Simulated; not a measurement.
Ideal-gas functions of CH3ClF2OSi, SMILES `O[Si](F)(F)CCl` at 500 K and 1 bar, from a frequency run at PBE0-D4/def2-TZVP.

Molar mass 132.57 g/mol, point group C1 (symmetry number 1), electronic degeneracy 1, moments of inertia 130.739, 363.016, 365.315 u Å². Harmonic wavenumbers (cm⁻¹, unscaled): 61, 117, 201, 227, 268, 323, 341, 390, 670, 741, 766, 803, 889, 979, 1016, 1124, 1207, 1431, 3099, 3163, 3923.

Use S(trans) = R[1.5 ln M + 2.5 ln T − 1.1517]; rotational temperatures θ = 24.2544 K / I; S(rot) = R[ln(√π/σ · √(T³/θAθBθC)) + 1.5]; for each mode x = 1.438777 ν̃/T, S = R[x/(eˣ − 1) − ln(1 − e⁻ˣ)] and H = RT x/(eˣ − 1); 1 cm⁻¹ = 0.0119627 kJ/mol; R = 8.31446 J/(mol·K).

By hand: the entropy, in J/(mol·K).

Translation 180.6. Rotation: θ = 0.1855, 0.0668, 0.0664 K, giving 124.3. Vibration, mode by mode: 22.79, 17.41, 12.98, 12.00, 10.68, 9.22, 8.80, 7.78, 4.04, 3.43, 3.25, 2.98, 2.46, 2.00, 1.84, 1.44, 1.19, 0.70, 0.01, 0.01, 0.00, in all 125.0. Electronic 0.0. Sum 429.9 J/(mol·K).

By hand: H − E and G − E in kJ/mol, counted from the electronic energy.

Zero-point energy ½ × 21739 × 0.0119627 = 130.0; thermal vibration 31.7; translation, rotation and pV give 4 RT = 16.6. H − E = 178.3 kJ/mol, and G − E = 178.3 − 500 × 429.9/1000 = -36.6 kJ/mol.

Vibration gives 29 % of the entropy, 40.2 J/(mol·K) of it from the modes under 150 cm⁻¹: soft modes count most, and the harmonic formula is weakest for them. The sum counts one conformer and one mirror image; others add a mixing term.

Wall times of runs on this molecule (9 atoms): PBE0-D4/def2-TZVP relaxation, 49 s; PBE0-D4/def2-TZVP vibrational analysis, 2.5 min. They ran on 4 threads of Arm Neoverse V1. The hosts were shared, so the times are rough. The program was a development build.
